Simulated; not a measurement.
# A basis-limit estimate, worked out

An elementary step of C$_{2}$H$_{8}$AlN, closed shell (C₂H₈AlN ([CH3][Al]([CH3])[NH2]) → CH₄AlN ([CH3][Al][NH]) + CH₄; Al–C, N–H broken or loosened, C–H formed or tightened). “Start” and “end” are the PBE0-D4/def2-TZVP structures reached by relaxing down either side of its saddle point, with the molecules still in contact.

Program: an electronic-structure code. Basis: def2-TZVPP and def2-QZVPP. Cores are frozen in the correlated methods.

Energies in eV:

| quantity | end | start |
| --- | --- | --- |
| Hartree–Fock, triple zeta (X = 3) | -10252.58635 | -10255.41726 |
| Hartree–Fock, quadruple zeta (X = 4) | -10252.97624 | -10255.80494 |
| MP2 correlation, X = 3 | -18.26340 | -17.93233 |
| MP2 correlation, X = 4 | -19.45753 | -19.13177 |
| CCSD(T) correlation, X = 3 | -20.09687 | -19.80669 |

Problem. Work out the step energy at the basis limit: extrapolate Hartree–Fock as E(X) = E∞ + A exp(−7.88 √X) and the MP2 correlation as E(X) = E∞ + B X^−2.97 (the exponents that Neese and Valeev fitted for def2-TZVPP and QZVPP), then add CCSD(T) − MP2 in triple zeta.

Solution. Each step is linear, so take the differences first (end − start): Hartree–Fock 2.83091 (X = 3) and 2.82870 (X = 4); MP2 correlation -0.33107 and -0.32576; CCSD(T) correlation -0.29018.
Two points give E∞ = E(4) + w [E(4) − E(3)], with w = 1/(exp(7.88 (2 − √3)) − 1) = 0.1377 for Hartree–Fock and w = 1/((4/3)^2.97 − 1) = 0.7407 for the correlation.
Hartree–Fock: 2.82870 + 0.1377 × (-0.00221) = 2.8284 eV.
MP2 correlation: -0.32576 + 0.7407 × 0.00531 = -0.3218 eV.
CCSD(T) − MP2: -0.29018 − (-0.33107) = 0.0409 eV.
Sum: 2.8284 + (-0.3218) + 0.0409 = 2.5475 eV, or 58.75 kcal/mol. Plain CCSD(T) in triple zeta gives 2.5407 eV, so the larger basis shifts the result by 0.0068 eV.

The T1 diagnostic stays at or below 0.020.

Labels in which every atom is bracketed show which atoms are joined, not bond orders.

For scale, one of the runs: CCSD(T)/def2-TZVPP, 247 basis functions, launched by `dft run in.yaml --threads 4 --pin off --events-out ev --progress --plain --max-ram 9574MiB`. Hardware: 4 CPU threads of an Intel Xeon Platinum 8488C, shared host. Wall time 50 s; peak host memory 5 GiB.
